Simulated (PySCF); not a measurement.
Intended: Cl₂Ge, charge +1, doublet, geometry from GFN2-xTB (a state made from the parent by changing its charge; the spin is typed, not shown lowest), WB97X/def2-SVP run with PySCF.

Here is a job for PySCF.
```python
from pyscf import gto, scf, dft

mol = gto.Mole()
mol.atom = '''
    Ge    0.02808959   -0.03113473    0.53541670
    Cl    1.12695896    1.45231433   -0.48168351
    Cl   -1.17983348   -1.39370778   -0.52615969
'''
mol.basis = 'def2-svp'
mol.charge = 1
mol.spin = 1
mol.verbose = 4
mol.build()

mf = dft.UKS(mol)
mf.xc = 'wb97x'
mf.omega = 0.5669
mf.kernel()
```

What the program printed (banner, timings and long lists left out):

```
PySCF version 2.14.0

[INPUT] verbose = 4
[INPUT] num. atoms = 3
[INPUT] num. electrons = 65
[INPUT] charge = 1
[INPUT] spin (= nelec alpha-beta = 2S) = 1
[INPUT] symmetry False subgroup None
[INPUT] Mole.unit = angstrom
[INPUT] Symbol           X                Y                Z      unit          X                Y                Z       unit  Magmom
[INPUT]  1 Ge     0.028089590000  -0.031134730000   0.535416700000 AA    0.053081632051  -0.058836112662   1.011790925518 Bohr   0.0
[INPUT]  2 Cl     1.126958960000   1.452314330000  -0.481683510000 AA    2.129643788025   2.744476330481  -0.910249912619 Bohr   0.0
[INPUT]  3 Cl    -1.179833480000  -1.393707780000  -0.526159690000 AA   -2.229562149793  -2.633726001876  -0.994297711886 Bohr   0.0

nuclear repulsion = 314.897485540247
number of shells = 28
number of NR pGTOs = 146
number of NR cGTOs = 68
basis = def2-svp
ecp = {}

******** <class 'pyscf.dft.uks.UKS'> ********
method = UKS
initial guess = minao
damping factor = 0
level_shift factor = 0
DIIS = <class 'pyscf.scf.diis.CDIIS'>
diis_start_cycle = 1
diis_space = 8
diis_damp = 0
SCF conv_tol = 1e-09
SCF conv_tol_grad = None
SCF max_cycles = 50
direct_scf = True
direct_scf_tol = 1e-13
number electrons alpha = 33  beta = 32
XC library pyscf.dft.libxc version 7.1.2
    S. Lehtola, C. Steigemann, M. J. T. Oliveira, and M. A. L. Marques,  SoftwareX 7, 1–5 (2018)
XC functionals = wb97x
    J.-D. Chai and M. Head-Gordon,  J. Chem. Phys. 128, 084106 (2008)
radial grids:
    Treutler-Ahlrichs [JCP 102, 346 (1995); DOI:10.1063/1.469408] (M4) radial grids

becke partition: Becke, JCP 88, 2547 (1988); DOI:10.1063/1.454033
pruning grids: <function nwchem_prune>
grids dens level: 3
symmetrized grids: False
atomic radii adjust function: <function treutler_atomic_radii_adjust>
small_rho_cutoff = 0
Set gradient conv threshold to 3.16228e-05
tot grids = 58400
init E= -2996.42970254375

cycle= 1 E= -2996.48235136547  delta_E= -0.0526  |g|= 0.438  |ddm|= 1.48
cycle= 2 E= -2996.54472722504  delta_E= -0.0624  |g|= 0.393  |ddm|= 1.01
cycle= 3 E= -2996.60316216837  delta_E= -0.0584  |g|= 0.032  |ddm|= 0.349
cycle= 4 E= -2996.60427658284  delta_E= -0.00111  |g|= 0.014  |ddm|= 0.0687
cycle= 5 E= -2996.60455931561  delta_E= -0.000283  |g|= 0.00501  |ddm|= 0.0383
cycle= 6 E= -2996.60460591395  delta_E= -4.66e-05  |g|= 0.00168  |ddm|= 0.0175
cycle= 7 E= -2996.60461213119  delta_E= -6.22e-06  |g|= 0.000642  |ddm|= 0.00674
cycle= 8 E= -2996.60461321326  delta_E= -1.08e-06  |g|= 0.0002  |ddm|= 0.00298
cycle= 9 E= -2996.6046133347  delta_E= -1.21e-07  |g|= 6.17e-05  |ddm|= 0.000916
cycle= 10 E= -2996.60461334702  delta_E= -1.23e-08  |g|= 2.14e-05  |ddm|= 0.000281
cycle= 11 E= -2996.60461334847  delta_E= -1.45e-09  |g|= 1.02e-05  |ddm|= 8.3e-05
cycle= 12 E= -2996.60461334888  delta_E= -4.17e-10  |g|= 4.45e-06  |ddm|= 5.17e-05
Extra cycle  E= -2996.60461334891  delta_E= -2.91e-11  |g|= 2.91e-06  |ddm|= 1.13e-05
converged SCF energy = -2996.60461334891  <S^2> = 0.76478485  2S+1 = 2.0147306
```

Task: Why isn't this the intended calculation, and what should change?

Result: Omega was given in inverse ångström, but PySCF reads inverse bohr. The run ends without an error, but with the wrong result: -2996.60461 Eh against -2996.60295 Eh for the correct input (-1.05 kcal/mol). Mend: drop the line or give bohr^-1.
```diff
 mf.xc = 'wb97x'
-mf.omega = 0.5669
 mf.kernel()
```
